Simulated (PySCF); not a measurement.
## Er(CH3)3 at several levels of theory

Computed with PySCF 2.14.0 (density fitting, no spin-orbit coupling) at the geometry relaxed with BP86:

```xyz
13
Er(CH3)3 (singlet in the valence; each metal's 4f electrons, 11 of them, lie in its core potential, out of spins and levels)
Er    0.0000    0.0000   -0.8627
C     2.1722   -0.0015    0.0271
H     2.9679    0.3346   -0.6817
H     2.2311    0.6844    0.9057
H     2.4729   -1.0125    0.3903
C    -1.0848    1.8819    0.0271
H    -1.7738    2.4030   -0.6817
H    -1.7083    1.5900    0.9057
H    -0.3595    2.6478    0.3903
C    -1.0874   -1.8804    0.0271
H    -1.1941   -2.7376   -0.6817
H    -0.5229   -2.2744    0.9057
H    -2.1133   -1.6353    0.3903
```

```csv
level,basis,state,HOMO (eV),gap (eV),charge on Er1 (e),population of f-type functions on Er1 (polarisation alone where 4f lies in the core),dipole about the centre of mass (D),largest force component (eV/Å)
BP86,"Er lcecp-1-SVP with ECP57, C def2-SVP, H def2-SVP",singlet,-5.09,2.79,0.86,0.02,4.00,0.02
CAM-B3LYP,the same,singlet,-7.56,6.47,1.01,0.03,4.66,0.29
B3LYP,the same,singlet,-5.99,3.99,0.96,0.02,4.38,0.29
r2SCAN,the same,singlet,-5.22,3.27,1.05,0.02,4.41,0.24
BP86,"Er lcecp-1-TZVP with ECP57, C def2-TZVP, H def2-TZVP",singlet,-5.23,2.84,1.41,0.02,4.29,0.30
```

In the lcecp rows the 4f levels are missing from HOMO and gap, and the state counts the valence alone.

Charges are Mulliken's, which hang on the basis. The relaxation used the grid (50, 194), these runs (75, 302) or, all-electron (x2c bases, spin-free X2C Hamiltonian), (99, 590).

**Question.** What does TPSS with Er lcecp-1-SVP with ECP57, C def2-SVP, H def2-SVP give here?

**Answer.** state singlet, HOMO (eV) -5.07, gap (eV) 2.94, charge on Er1 (e) 1.00, population of f-type functions on Er1 (polarisation alone where 4f lies in the core) 0.02, dipole about the centre of mass (D) 4.33, largest force component (eV/Å) 0.17. Time: 13 s on 2 threads of Arm Neoverse V1 (shared host), from an already converged density.

In the first row's basis the gap widens with exact exchange: 2.8 to 3.3 eV for BP86, TPSS, r2SCAN (none); 4.0 eV for B3LYP (a fixed share); 6.5 eV for CAM-B3LYP (rising or full at long range).

A frequency check found unstable modes (3, the lowest at -41 cm⁻¹), so the relaxed geometry is probably a saddle point. An lcecp potential fixes the number of 4f electrons, so in runs with it no electron can move into or out of that shell.
